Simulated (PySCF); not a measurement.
## Calculated NMR data

- J couplings at B3LYP/pcJ-1
- PBE0-D3(BJ)/def2-SVP structure
- σ from GIAO-PBE0/pcSseg-1
- run in PySCF 2.14
- gas phase, no relativistic terms, a single conformation, one averaged value for each set of equivalent atoms

δ = σ(ref) − σ, references computed at the same level: TMS for ¹H (σref 31.27) and ¹³C (σref 184.41). Multiplet labels drop J under 1 Hz and among equivalent protons, and merge close values. Unscaled 3J(H,H) run several per cent high. Vicinal couplings that depend on rotamer populations or ring flexing (ring, CH–CH, X–H and H–F types) are those of the one conformer. One-bond C–F couplings are unscaled and too large by tens of Hz. Shifts are as computed. Against solution values, carbons near 30 ppm lie about +2 ppm off and those near 130 ppm about +5 ppm. Of 1211 compounds with measured shifts, 218 miss one by over three times the rms of a fit or turn the order of signals round; such compounds aren't used in these exercises. For the larger molecules the spin–dipole term is left out of H,H and C,H couplings.

Compound 1 (C$_{3}$H$_{2}$F$_{3}$N). ¹H NMR (400 MHz, computed): δ 2.73 (q, J = 8.7 Hz, 2H). ¹³C{¹H} NMR (computed): δ 127.5 (C, q, J = 346.7 Hz), 116.3 (C, q, J = 3.4 Hz), 25.8 (CH2, q, J = 39.3 Hz). Structure: `N#CCC(F)(F)F`.

Compound 2 (C$_{4}$H$_{5}$FO). ¹H NMR (400 MHz, computed): δ 5.01 (m, 1H), 3.33 (m, 2H), 3.09 (m, 2H). ¹³C{¹H} NMR (computed): δ 201.9 (d, J = 22.7 Hz), 78.0 (d, J = 270.0 Hz), 56.3 (d, J = 21.1 Hz). Structure: SMILES O=C1CC(F)C1.

Wall times with 9 to 11 atoms in the input: PBE0/pcSseg-1 NMR shielding (2 runs), 12 to 18 s each; B3LYP/pcJ-1 indirect spin-spin coupling (2 runs), 36 to 57 s each. They ran on one thread (processor not recorded). This isn't a like-for-like benchmark.
